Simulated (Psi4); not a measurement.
Here is a job for Psi4.
```
memory 2 GB

molecule mol {
0 1
  Si   -0.000000   -0.000000   -1.066604
  S     0.000000    0.000000    0.933278
}

set basis def2-tzvpd
set reference rhf

energy('scf')
print_variables()
```

Q: What does this run give for the total energy, number of basis functions, nuclear repulsion energy, dipole moment?

A: 
```
Item                                Value
-------------------------  --------------
total energy               -686.492461 Ha
number of basis functions              89
nuclear repulsion energy       59.2713 Eh
dipole moment                      2.69 D
```
